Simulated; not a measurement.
**Molecular dynamics of BCl3H3N**

Input:

```yaml
crystal:
  periodic: [false, false, false]
  atoms:
    - { symbol: "N", position_ang: [-0.000973, 0.130529, -0.845331] }
    - { symbol: H, position_ang: [-0.979975, 0.039469, -1.250326] }
    - { symbol: H, position_ang: [0.356608, 1.102147, -1.088063] }
    - { symbol: H, position_ang: [0.619274, -0.572985, -1.346486] }
    - { symbol: Cl, position_ang: [-1.097577, 1.220554, 1.460714] }
    - { symbol: B, position_ang: [0.000876, -0.124395, 0.806967] }
    - { symbol: Cl, position_ang: [1.788586, 0.043267, 1.275121] }
    - { symbol: Cl, position_ang: [-0.686519, -1.838587, 0.987505] }
basis:
  gaussian: { orbitals: STO-3G }
hamiltonian:
  xc: pbe
md:
  timestep: 2.0
  n_steps: 120
  ensemble: nvt_nose_hoover
  temperature: 700.0
  initial_velocities: maxwell_boltzmann
  seed: 777460
scf:
  lower_state_search: "off"
```

Launched with:

```bash
$ dft run input.yaml --threads 1 --pin off --max-ram 2048MiB --backend cpu --events-out ev --progress --plain --runs-dir out
```

It starts from a relaxed structure.

Output, in part (one step line in 2, the closing report, with atoms numbered from 0):

```
md step     0: t =     0.00 fs  T =   700.0 K  F+E_penalty+E_count = -39330.86165463 eV  E_kin = 0.542892 eV  conserved = -39330.31876264 eV  (11 SCF iters)
md step     2: t =     4.00 fs  T =   438.4 K  F+E_penalty+E_count = -39330.64184654 eV  E_kin = 0.340035 eV  conserved = -39330.30186934 eV  (18 SCF iters)
md step     4: t =     8.00 fs  T =   348.4 K  F+E_penalty+E_count = -39330.57818836 eV  E_kin = 0.270205 eV  conserved = -39330.30838499 eV  (18 SCF iters)
md step     6: t =    12.00 fs  T =   259.4 K  F+E_penalty+E_count = -39330.50666195 eV  E_kin = 0.201211 eV  conserved = -39330.30655142 eV  (18 SCF iters)
md step     8: t =    16.00 fs  T =   281.3 K  F+E_penalty+E_count = -39330.51974021 eV  E_kin = 0.218202 eV  conserved = -39330.30353156 eV  (18 SCF iters)
md step    10: t =    20.00 fs  T =   487.7 K  F+E_penalty+E_count = -39330.68760640 eV  E_kin = 0.378267 eV  conserved = -39330.31344903 eV  (17 SCF iters)
md step    12: t =    24.00 fs  T =   355.1 K  F+E_penalty+E_count = -39330.57102788 eV  E_kin = 0.275410 eV  conserved = -39330.30237755 eV  (17 SCF iters)
md step    14: t =    28.00 fs  T =   289.6 K  F+E_penalty+E_count = -39330.52403072 eV  E_kin = 0.224605 eV  conserved = -39330.30851735 eV  (18 SCF iters)
md step    16: t =    32.00 fs  T =   113.5 K  F+E_penalty+E_count = -39330.37653552 eV  E_kin = 0.087991 eV  conserved = -39330.29950923 eV  (18 SCF iters)
md step    18: t =    36.00 fs  T =   177.2 K  F+E_penalty+E_count = -39330.42641396 eV  E_kin = 0.137406 eV  conserved = -39330.30127478 eV  (18 SCF iters)
md step    20: t =    40.00 fs  T =   352.3 K  F+E_penalty+E_count = -39330.56053370 eV  E_kin = 0.273255 eV  conserved = -39330.30329426 eV  (18 SCF iters)
md step    22: t =    44.00 fs  T =   425.1 K  F+E_penalty+E_count = -39330.60523401 eV  E_kin = 0.329679 eV  conserved = -39330.29719355 eV  (18 SCF iters)
md step    24: t =    48.00 fs  T =   522.8 K  F+E_penalty+E_count = -39330.68227395 eV  E_kin = 0.405490 eV  conserved = -39330.30615813 eV  (18 SCF iters)
md step    26: t =    52.00 fs  T =   321.4 K  F+E_penalty+E_count = -39330.50817712 eV  E_kin = 0.249278 eV  conserved = -39330.29557543 eV  (18 SCF iters)
md step    28: t =    56.00 fs  T =   303.5 K  F+E_penalty+E_count = -39330.49284282 eV  E_kin = 0.235387 eV  conserved = -39330.29941064 eV  (18 SCF iters)
md step    30: t =    60.00 fs  T =   423.3 K  F+E_penalty+E_count = -39330.57882371 eV  E_kin = 0.328306 eV  conserved = -39330.29975929 eV  (18 SCF iters)
md step    32: t =    64.00 fs  T =   596.9 K  F+E_penalty+E_count = -39330.70256081 eV  E_kin = 0.462949 eV  conserved = -39330.29940235 eV  (18 SCF iters)
md step    34: t =    68.00 fs  T =   655.8 K  F+E_penalty+E_count = -39330.74090535 eV  E_kin = 0.508629 eV  conserved = -39330.30619607 eV  (18 SCF iters)
md step    36: t =    72.00 fs  T =   357.9 K  F+E_penalty+E_count = -39330.48673845 eV  E_kin = 0.277574 eV  conserved = -39330.29433466 eV  (18 SCF iters)
md step    38: t =    76.00 fs  T =   277.4 K  F+E_penalty+E_count = -39330.42501447 eV  E_kin = 0.215144 eV  conserved = -39330.30205426 eV  (19 SCF iters)
md step    40: t =    80.00 fs  T =   266.4 K  F+E_penalty+E_count = -39330.40784798 eV  E_kin = 0.206616 eV  conserved = -39330.30008119 eV  (18 SCF iters)
md step    42: t =    84.00 fs  T =   409.5 K  F+E_penalty+E_count = -39330.51363832 eV  E_kin = 0.317612 eV  conserved = -39330.30337887 eV  (17 SCF iters)
md step    44: t =    88.00 fs  T =   506.0 K  F+E_penalty+E_count = -39330.58083560 eV  E_kin = 0.392434 eV  conserved = -39330.30865697 eV  (17 SCF iters)
md step    46: t =    92.00 fs  T =   380.2 K  F+E_penalty+E_count = -39330.46397560 eV  E_kin = 0.294899 eV  conserved = -39330.30147657 eV  (18 SCF iters)
md step    48: t =    96.00 fs  T =   320.2 K  F+E_penalty+E_count = -39330.41090226 eV  E_kin = 0.248349 eV  conserved = -39330.30484922 eV  (18 SCF iters)
md step    50: t =   100.00 fs  T =   219.2 K  F+E_penalty+E_count = -39330.31919916 eV  E_kin = 0.170006 eV  conserved = -39330.29924655 eV  (18 SCF iters)
md step    52: t =   104.00 fs  T =   341.8 K  F+E_penalty+E_count = -39330.40841410 eV  E_kin = 0.265096 eV  conserved = -39330.30117928 eV  (18 SCF iters)
md step    54: t =   108.00 fs  T =   593.2 K  F+E_penalty+E_count = -39330.59240304 eV  E_kin = 0.460049 eV  conserved = -39330.30459688 eV  (18 SCF iters)
md step    56: t =   112.00 fs  T =   745.2 K  F+E_penalty+E_count = -39330.68612588 eV  E_kin = 0.577930 eV  conserved = -39330.30071008 eV  (18 SCF iters)
md step    58: t =   116.00 fs  T =   794.9 K  F+E_penalty+E_count = -39330.70852645 eV  E_kin = 0.616495 eV  conserved = -39330.30745898 eV  (18 SCF iters)
md step    60: t =   120.00 fs  T =   415.7 K  F+E_penalty+E_count = -39330.38370878 eV  E_kin = 0.322423 eV  conserved = -39330.29362875 eV  (18 SCF iters)
md step    62: t =   124.00 fs  T =   349.5 K  F+E_penalty+E_count = -39330.32104507 eV  E_kin = 0.271073 eV  conserved = -39330.29153865 eV  (18 SCF iters)
md step    64: t =   128.00 fs  T =   635.2 K  F+E_penalty+E_count = -39330.53615726 eV  E_kin = 0.492635 eV  conserved = -39330.29815408 eV  (17 SCF iters)
md step    66: t =   132.00 fs  T =   778.5 K  F+E_penalty+E_count = -39330.62783199 eV  E_kin = 0.603784 eV  conserved = -39330.29674178 eV  (17 SCF iters)
md step    68: t =   136.00 fs  T =   643.5 K  F+E_penalty+E_count = -39330.50447942 eV  E_kin = 0.499109 eV  conserved = -39330.29516619 eV  (18 SCF iters)
md step    70: t =   140.00 fs  T =   283.2 K  F+E_penalty+E_count = -39330.20561206 eV  E_kin = 0.219651 eV  conserved = -39330.28583286 eV  (18 SCF iters)
md step    72: t =   144.00 fs  T =   256.7 K  F+E_penalty+E_count = -39330.17981550 eV  E_kin = 0.199077 eV  conserved = -39330.28600426 eV  (18 SCF iters)
md step    74: t =   148.00 fs  T =   393.2 K  F+E_penalty+E_count = -39330.28382850 eV  E_kin = 0.304986 eV  conserved = -39330.29124531 eV  (18 SCF iters)
md step    76: t =   152.00 fs  T =   508.2 K  F+E_penalty+E_count = -39330.36252463 eV  E_kin = 0.394177 eV  conserved = -39330.28997205 eV  (18 SCF iters)
md step    78: t =   156.00 fs  T =   605.4 K  F+E_penalty+E_count = -39330.43254115 eV  E_kin = 0.469551 eV  conserved = -39330.29561688 eV  (18 SCF iters)
md step    80: t =   160.00 fs  T =   503.3 K  F+E_penalty+E_count = -39330.34190133 eV  E_kin = 0.390339 eV  conserved = -39330.29435671 eV  (18 SCF iters)
md step    82: t =   164.00 fs  T =   449.8 K  F+E_penalty+E_count = -39330.29175450 eV  E_kin = 0.348847 eV  conserved = -39330.29364577 eV  (18 SCF iters)
md step    84: t =   168.00 fs  T =   454.5 K  F+E_penalty+E_count = -39330.29121847 eV  E_kin = 0.352519 eV  conserved = -39330.29687826 eV  (18 SCF iters)
md step    86: t =   172.00 fs  T =   602.7 K  F+E_penalty+E_count = -39330.39561902 eV  E_kin = 0.467424 eV  conserved = -39330.29429169 eV  (18 SCF iters)
md step    88: t =   176.00 fs  T =   926.9 K  F+E_penalty+E_count = -39330.64446785 eV  E_kin = 0.718869 eV  conserved = -39330.30300677 eV  (17 SCF iters)
md step    90: t =   180.00 fs  T =  1010.6 K  F+E_penalty+E_count = -39330.69499679 eV  E_kin = 0.783788 eV  conserved = -39330.30124686 eV  (18 SCF iters)
md step    92: t =   184.00 fs  T =   948.8 K  F+E_penalty+E_count = -39330.64154197 eV  E_kin = 0.735872 eV  conserved = -39330.30641900 eV  (16 SCF iters)
md step    94: t =   188.00 fs  T =   536.3 K  F+E_penalty+E_count = -39330.30580411 eV  E_kin = 0.415955 eV  conserved = -39330.29773707 eV  (18 SCF iters)
md step    96: t =   192.00 fs  T =   406.0 K  F+E_penalty+E_count = -39330.19650042 eV  E_kin = 0.314864 eV  conserved = -39330.29332201 eV  (18 SCF iters)
md step    98: t =   196.00 fs  T =   692.3 K  F+E_penalty+E_count = -39330.42813134 eV  E_kin = 0.536926 eV  conserved = -39330.30814076 eV  (17 SCF iters)
md step   100: t =   200.00 fs  T =   598.9 K  F+E_penalty+E_count = -39330.34045313 eV  E_kin = 0.464471 eV  conserved = -39330.29886348 eV  (17 SCF iters)
md step   102: t =   204.00 fs  T =   502.2 K  F+E_penalty+E_count = -39330.25971429 eV  E_kin = 0.389494 eV  conserved = -39330.29792193 eV  (18 SCF iters)
md step   104: t =   208.00 fs  T =   362.3 K  F+E_penalty+E_count = -39330.14178629 eV  E_kin = 0.281014 eV  conserved = -39330.29249048 eV  (18 SCF iters)
md step   106: t =   212.00 fs  T =   422.3 K  F+E_penalty+E_count = -39330.18097817 eV  E_kin = 0.327505 eV  conserved = -39330.28877320 eV  (18 SCF iters)
md step   108: t =   216.00 fs  T =   620.9 K  F+E_penalty+E_count = -39330.33630214 eV  E_kin = 0.481577 eV  conserved = -39330.29564478 eV  (18 SCF iters)
md step   110: t =   220.00 fs  T =   549.2 K  F+E_penalty+E_count = -39330.26259170 eV  E_kin = 0.425915 eV  conserved = -39330.28353597 eV  (17 SCF iters)
md step   112: t =   224.00 fs  T =   697.6 K  F+E_penalty+E_count = -39330.38038174 eV  E_kin = 0.541044 eV  conserved = -39330.29254964 eV  (17 SCF iters)
md step   114: t =   228.00 fs  T =   577.0 K  F+E_penalty+E_count = -39330.27180626 eV  E_kin = 0.447534 eV  conserved = -39330.28405593 eV  (18 SCF iters)
md step   116: t =   232.00 fs  T =   579.8 K  F+E_penalty+E_count = -39330.27006783 eV  E_kin = 0.449668 eV  conserved = -39330.28571273 eV  (18 SCF iters)
md step   118: t =   236.00 fs  T =   626.1 K  F+E_penalty+E_count = -39330.30056575 eV  E_kin = 0.485543 eV  conserved = -39330.28661060 eV  (18 SCF iters)
md step   120: t =   240.00 fs  T =   716.6 K  F+E_penalty+E_count = -39330.35850848 eV  E_kin = 0.555747 eV  conserved = -39330.28069064 eV  (17 SCF iters)
Total energy: -39330.35853157 eV, -1445.3640169605 hartree
Atom 0 at    -0.091490     0.101511    -0.972936 Å, force    -0.062818     1.459169     1.502239 eV/Å
Atom 1 at    -1.096571     0.321728    -1.342283 Å, force     1.234253    -1.039699    -0.009600 eV/Å
Atom 2 at     0.421787     1.006709    -1.096408 Å, force     0.142965     1.084057     0.032017 eV/Å
Atom 3 at     0.548631    -0.521046    -1.552260 Å, force    -1.007620    -0.875076    -0.054047 eV/Å
Atom 4 at    -1.097616     1.261153     1.484012 Å, force     0.087494    -0.377210    -0.407214 eV/Å
Atom 5 at    -0.065455    -0.112425     0.793062 Å, force     1.403173    -0.764868    -0.326343 eV/Å
Atom 6 at     1.816424     0.036259     1.332732 Å, force    -1.665546     0.035273    -0.850249 eV/Å
Atom 7 at    -0.654855    -1.871152     0.969959 Å, force    -0.131901     0.478354     0.113197 eV/Å
Dipole moment:    -0.122706     0.325950    -1.572471 e Å
```

All steps were run. The conserved energy wandered by up to 5.3 meV per atom (net 4.8 meV per atom), which is poor conservation. The mean temperature of the second half is 19 % below the set value. A step of 2 fs is long for free X–H stretches (periods near 10 fs) and can bias their spread and the temperature. A run of 0.24 ps of so small a system gives no equilibrium averages. Limits of this set-up: minimal basis.

The same pairs are bonded in the first frame and the last. Pairs count as bonded within 1.25 times the sum of covalent radii (0.12 Å more for H–H).

Last frame:

```xyz
8
Properties=species:S:1:pos:R:3
N -0.091 0.102 -0.973
H -1.097 0.322 -1.342
H 0.422 1.007 -1.096
H 0.549 -0.521 -1.552
Cl -1.098 1.261 1.484
B -0.066 -0.112 0.793
Cl 1.816 0.036 1.333
Cl -0.655 -1.871 0.970
```

Run time: 7.3 min on 1 CPU thread of a shared host.
